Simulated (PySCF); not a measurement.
Isomers of CH3B2N. Gas-phase values, no solvent. One relaxed conformer stands for each flexible species; it need not be the lowest. Strings in code marks are SMILES.

Quantity: electronic energy of isomers of CH3B2N relative to `B=NB=C`, in eV.

A: `NC1=BB1`
B: `C=BB=N`
C: `BBC#N`
D: `B=C=BN`
E: `[H]/B=C/N=B`
F: `NB1B=C1`

Question: Order them by electronic energy of isomers of CH3B2N relative to `B=NB=C` (lowest first) at the level PBE0-D3(BJ)/def2-TZVP (PySCF).

Answer: D (0.72 eV), B (1.02 eV), C (1.57 eV), F (1.64 eV), E (1.89 eV), A (2.84 eV)
